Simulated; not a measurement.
One change: `C[SiH2][GeH2][F]` becomes `[F][GeH2][SiH2]Cl`.

PBE0-D4/def2-TZVP geometries, multiplicity 1. Each molecule was computed in one conformer, which needn't be the lowest.

Scalar relativity is left out up to krypton.

| property | `C[SiH2][GeH2][F]` |
| --- | --- |
| HOMO energy (PBE0/def2-TZVPP) / eV | -8.11 |
| size of the dipole moment (PBE/def2-TZVPP) / D | 2.14 |
| ideal-gas entropy at 298 K and 1 bar (rigid rotor, harmonic PBE0-D4/def2-TZVP) / J/(mol·K) | 365 |
| LUMO energy (B3LYP/def2-TZVPP) / eV | -0.74 |
| LUMO energy (PBE0/def2-TZVPP) / eV | -0.52 |
| HOMO–LUMO gap (PBE/def2-TZVPP) / eV | 5.54 |

**Question.** What does the change do to each property? (Estimate.)

**Answer.** The calculation gave: 
```
                                                                                  property  `[F][GeH2][SiH2]Cl`  shift
                                                        HOMO energy (PBE0/def2-TZVPP) / eV                -8.32  -0.21
                                            size of the dipole moment (PBE/def2-TZVPP) / D                 2.29   0.15
ideal-gas entropy at 298 K and 1 bar (rigid rotor, harmonic PBE0-D4/def2-TZVP) / J/(mol·K)                  361     -4
                                                       LUMO energy (B3LYP/def2-TZVPP) / eV                -1.14  -0.40
                                                        LUMO energy (PBE0/def2-TZVPP) / eV                -0.94  -0.42
                                                       HOMO–LUMO gap (PBE/def2-TZVPP) / eV                 5.30  -0.24
```

With PBE0 the HOMO falls by 0.21 eV and the LUMO falls by 0.42 eV, so the gap narrows by about 0.21 eV. PBE moves the HOMO by -0.19 eV and ωB97M-V by -0.20 eV. The zero-point energy changes by -91.7 kJ/mol with -9 modes. Dipoles are sizes alone; their direction can turn. Modes under 60 cm⁻¹, often nearly free rotors, make the harmonic entropy too high.

B3LYP here is the variant with VWN-RPA as its local correlation; programs differ in this.

Positive LUMOs are unbound, so they and the gaps depend on the basis.

Wall-clock times of runs on species here (8 to 11 atoms): PBE0-D4/def2-TZVPP single point (2 runs), 2.5 to 2.8 s each; B97M-V/def2-TZVPP single point (2 runs), 4.2 to 10 s each; wB97M-V/def2-TZVPP single point (2 runs), 10 to 11 s each; PBE0-D4/def2-TZVP relaxation (2 runs), 24 to 41 s each; PBE0-D4/def2-TZVP vibrational analysis (2 runs), 72 s to 2.4 min each. They ran on 4 threads of Arm Neoverse V2 (where recorded). Some hosts were shared, and the program was a development build.
